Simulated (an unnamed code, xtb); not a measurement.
One start relaxed at several levels (xtb for GFN2-xTB, else the unnamed code in def2-TZVP; the unnamed code runs restricted): C2H4Ga2 (intended: SMILES [GaH2][C]#[C][GaH2]), every atom displaced at random, sigma 0.45 A.

```xyz
8

Ga    -0.2418     2.1771    -0.5359
C     -0.4271     0.4961    -0.9732
C     -0.1546    -0.5861     0.1168
Ga     1.6452    -1.7575     0.9352
H      0.4215     2.3389    -2.2484
H     -1.8739     2.4302    -1.6394
H     -0.3350    -3.0971     1.4323
H      0.9657    -2.0017     2.9125
```
Charge 0, spin multiplicity 1.

Bonds are judged by distance (1.2 times the sum of covalent radii, 1.32 for bridging hydrogen, 1.5 where pieces are held stiffly; atoms across a flat four-ring of two O, N, S or halogen bridges, and doubly bridged s-block atoms, are not joined).

```tsv
level	first stationary point	lowering from it (kcal/mol)	final structure	point group	C–C bonds (Å)	C–Ga bonds (Å)	Ga–H bonds (Å)	lowest mode (cm⁻¹)	rough cost (core-s, shared machine)
GFN2-xTB	very flat minimum (lowest mode 16 cm⁻¹; its symmetry is not resolved)	0.0	complex of C2H2Ga2 + H2 (closest contact C···H 2.4 Å)	C1	1.232	1.947 to 2.135	1.580 to 1.581	16	-
PBE	minimum	0.0	same bonds	D2d	1.235	1.921	1.569	77	400
PBE0	minimum	0.0	same bonds	D2d	1.223	1.915	1.561	81	700
```

GFN2-xTB: The intended structure (SMILES [GaH2][C]#[C][GaH2]) lies 0.75 kcal/mol higher at this level.
GFN2-xTB: Distances between the pieces and their soft modes are only loosely converged.
